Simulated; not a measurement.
Two structures, one formula

Two relaxed structures of C2H5NSi, closed shell (PBE0-D4/def2-TZVP; forces vanish, vibrations not checked).

A:

C1  (-0.042, 1.119, -1.015)
C2  (0.200, 0.047, -0.028)
N3  (1.278, -0.417, 0.471)
Si4  (-0.154, -1.265, 1.132)
H5  (-0.580, 0.716, -1.876)
H6  (-0.675, 1.893, -0.575)
H7  (0.904, 1.558, -1.342)
H8  (-0.397, -2.656, 0.698)
H9  (-0.533, -0.995, 2.534)
(Å)

B:

```csv
atom,x (Å),y (Å),z (Å)
C1,-0.0118,1.3410,-0.9739
C2,0.5222,-0.0462,-0.8417
N3,0.1030,-0.8936,-0.0231
Si4,-0.6352,-2.0734,0.8911
H5,-0.3683,1.5093,-1.9950
H6,-0.8259,1.5129,-0.2710
H7,0.7850,2.0694,-0.7936
H8,0.2421,-1.8048,2.1142
H9,1.3467,-0.3126,-1.5157
```

Computed with an electronic-structure code (basis: def2-TZVPP); correlated methods freeze the cores. B3LYP uses VWN-RPA correlation.

(1) Which structure is lower at CCSD(T), and by how much? (To be estimated.)

No T1 diagnostic of these runs exceeds 0.019.

## Answers

(1) The calculation gives: B, by 21.1 kJ/mol (electronic energy, against the other). By their contacts, A is C₂H₅NSi (CC1=N[SiH2]1) and B is C₂H₅NSi ([CH3][CH][N][SiH]).

All methods give the same order:

| method | E(B) − E(A) (kJ/mol) |
| --- | --- |
| PBE-D4 | -32.2 |
| r2SCAN-D4 | -19.1 |
| PBE0-D4 | -22.5 |
| B3LYP-D4 | -39.4 |
| wB97M-V | -23.6 |
| HF | -26.0 |
| MP2 | -4.6 |
| CCSD | -23.3 |
| CCSD(T) | -21.1 |

Labels in which every atom is bracketed show which atoms are joined, not bond orders.

For scale, one of the runs: CCSD(T)/def2-TZVPP, 205 basis functions, launched by `dft run in.yaml --threads 2 --pin off --events-out ev --progress --plain --max-ram 4352MiB`. The run took 60 s on 2 CPU threads of an Arm Neoverse V2 (shared host), with 2.6 GiB of host memory at its peak.
